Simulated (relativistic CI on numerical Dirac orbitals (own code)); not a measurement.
# Level scheme of Bk¹³⁺

Computed by Dirac-Coulomb-Breit CI, KLI orbitals optimised for each configuration, model QED (radiative potential, 1s self-energy scaled to tabulated hydrogen-like ionisation energies), unscaled Slater integrals (own radial code, finite nucleus).

Configuration list (outside the closed core [Xe] 4f14 5d10): 5f2 6s2 6p2, 5f4 6s2, 5f 6s2 6p3, 5f3 6s2 6p, 5f2 6s 6p3, 5f2 6s2 6p 6d, 5f 6s 6p4, 6s2 6p3 6d, 5f 6s2 6p2 6d, 6s2 6p3 7s, 6s2 6p4, 6s 6p5, 5f2 6p4, 5f 6p5, 5f 6p4 6d, 5f2 6s2 6d2, 5f 6s2 6d3. Double excitations out of closed p, d and f shells are left out; levels of such configurations are missing from the list, as are those of other unlisted configurations, and high levels can miss mixing partners.

```
No.    Configuration  Term  J  E (cm⁻¹)   %  Lifetime (s)
  1  5f2(3H) 6p2(1S)    3H  4       0.0  38              
  2  5f2(3F) 6p2(1S)    3F  2    7775.6  40      2.79e+03
  3  5f2(3H) 6p2(1S)    3H  5   18536.8  29      6.22e-03
  4  5f2(3F) 6p2(1S)    3F  3   24051.3  29      9.97e-03
  5  5f2(3F) 6p2(1S)    3F  4   24292.6  25      1.80e-02
  6  5f2(3H) 6p2(1S)    3H  6   32994.0  33      1.65e-02
  7  5f2(3P) 6p2(1S)    3P  0   35741.8  55      1.32e+00
  8  5f2(3P) 6p2(1S)    3P  2   37769.1  20      6.77e-03
  9  5f2(3P) 6p2(1S)    3P  1   43624.8  33      3.23e-02
 10  5f2(3F) 6p2(1S)    3F  4   45029.1  26      4.27e-03
 11  5f2(1I) 6p2(1S)    1I  6   50869.6  24      5.28e-03
 12  5f2(3P) 6p2(1S)    3P  2   59806.2  22      3.90e-03
 13      5f3(4I°) 6p    5K  5   68931.0  54      2.74e-02
 14      5f3(4I°) 6p    3H  4   84489.8  44      5.55e-03
 15      5f3(4I°) 6p    5K  6   85657.2  55      5.58e-03
 16      5f3(4F°) 6p    5G  2   90123.0  40      7.29e-03
 17      5f3(4I°) 6p    5I  5   90231.9  25      9.91e-03
 18  5f2(1S) 6p2(3P)    3P  0   90293.4  58      1.74e-03
 19      5f3(4F°) 6p    3D  1   96253.9  40      3.42e-03
 20      5f3(4I°) 6p    5K  7   97578.8  33      1.18e-02
 21      5f3(4F°) 6p    5G  3   98432.5  32      2.48e-03
 22      5f3(4G°) 6p    5H  3   98974.9  25      4.15e-03
 23      5f3(2G°) 6p    3H  4   99919.6  31      4.20e-03
 24      5f3(4F°) 6p    5G  2  101073.1  21      4.30e-03
 25      5f3(4G°) 6p    5H  3  102478.0  36      8.20e-03
 26      5f3(4I°) 6p    3H  5  102485.4  24      2.64e-03
 27      5f3(4I°) 6p    5H  6  103667.1  36      4.88e-03
 28      5f3(4S°) 6p    5P  1  104771.3  42      2.33e-03
 29       5f 6s2 6p3    3F  2  106096.1  16      4.23e-03
 30      5f3(4I°) 6p    3K  8  107119.6  35      4.36e-02
 31       5f3 6s2 6p    3H  4  108794.7  14      5.14e-03
 32      5f3(4G°) 6p    3F  2  109083.6  40      5.17e-03
 33      5f3(2P°) 6p    3D  1  109660.7  24      3.68e-03
 34       5f3 6s2 6p    3F  3  110159.2  22      4.42e-03
 35      5f3(4F°) 6p    5G  4  110726.2  28      2.53e-03
 36      5f3(4I°) 6p    5H  7  113232.3  44      7.63e-03
 37      5f3(2H°) 6p    3G  5  113494.3  33      1.52e-03
 38      5f3(4F°) 6p    5D  4  113720.0  19      2.34e-03
 39      5f3(4S°) 6p    5P  2  114469.3  23      3.49e-03
 40       5f3 6s2 6p    3F  3  116464.5  23      2.76e-03
 41      5f3(2K°) 6p    3L  7  116627.1  44      2.67e-03
 42      5f3(2H°) 6p    3H  4  117782.0  17      2.04e-03
 43      5f3(4F°) 6p    3G  5  118170.6  24      3.60e-03
 44       5f3 6s2 6p    5F  3  120045.2  18      2.65e-03
 45      5f3(2K°) 6p    3I  6  120421.5  27      3.66e-03
 46      5f3(2I°) 6p    3K  6  121285.0  25      3.31e-03
 47      5f 6p3(2P°)    3D  1  121465.0  26      4.67e-04
 48      5f3(2G°) 6p    3H  4  122115.9  26      2.60e-03
 49      5f3(2D°) 6p    3F  3  122248.7  21      2.24e-03
 50      5f3(2P°) 6p    3P  1  122274.2  21      9.68e-04
 51      5f3(4G°) 6p    5H  5  122323.2  35      3.20e-03
 52      5f3(4D°) 6p    5F  2  122704.1  21      7.78e-04
 53      5f3(2D°) 6p    3D  2  124239.4  28      1.17e-03
 54      5f3(2L°) 6p    3M  8  124288.8  34      4.58e-03
 55      5f3(2H°) 6p    3I  5  127792.7  27      1.23e-03
 56      5f3(2D°) 6p    3F  3  128016.4  21      1.08e-03
 57      5f 6p3(4S°)    3F  4  128161.2  23      2.08e-03
 58      5f3(2G°) 6p    3H  4  129541.3  16      2.13e-03
 59      5f3(2K°) 6p    3I  7  129643.9  29      3.10e-03
 60      5f3(2P°) 6p    3D  1  130058.5  42      1.06e-03
 61      5f3(4D°) 6p    5D  2  130239.7  21      2.17e-03
 62      5f3(2H°) 6p    3I  6  130275.2  32      3.38e-03
 63      5f3(4D°) 6p    3P  0  132513.3  42      8.72e-04
 64      5f3(4G°) 6p    3H  6  133835.3  29      1.58e-03
 65      5f3(2H°) 6p    3G  5  134081.8  18      9.71e-04
 66      5f3(2D°) 6p    3D  1  134110.4  30      1.98e-03
 67       5f3 6s2 6p    3D  2  135484.0  19      1.07e-03
 68      5f3(4D°) 6p    5D  3  135968.5  26      2.01e-03
 69      5f3(2D°) 6p    3P  2  136443.4  18      1.28e-03
 70      5f3(4G°) 6p    5F  5  136486.5  30      9.69e-04
```

Energies count from the lowest computed level; lifetimes are radiative, by E1, M1, E2, M2, E3 decay to levels of this space only. Percentages are summed over parent terms; the parents shown are those of the largest component, closed shells are left out there.

The mean weight of the leading LS term, summed over parents, in these 70 levels is 30 %, and that of the leading jj configuration (from the same eigenvectors) 65 %, so jj coupling describes them better and the LS labels are nominal.

At this charge transitions that keep the count of f electrons are usually good to a few per cent. Terms inside the open d or f shell come out 10 to 20 % too wide with unscaled integrals. Levels and lines within the n = 5 or 6 shells can be off by up to 10 % or somewhat more, and those that change n by about 2 %, since core polarisation is missing. Levels that differ in their count of f electrons can be misplaced by several ten thousand cm⁻¹, since the correlation energy of f electrons is missing or only estimated; rates across such gaps can be off by orders of magnitude.

LS names give the leading component of a level, which can be under half, so a name can repeat, a term be missing and a line seem to break the LS rules.

Timing: the run behind this needed 2.9 s on one thread of Arm Neoverse V1. The host was shared, so the time is rough.
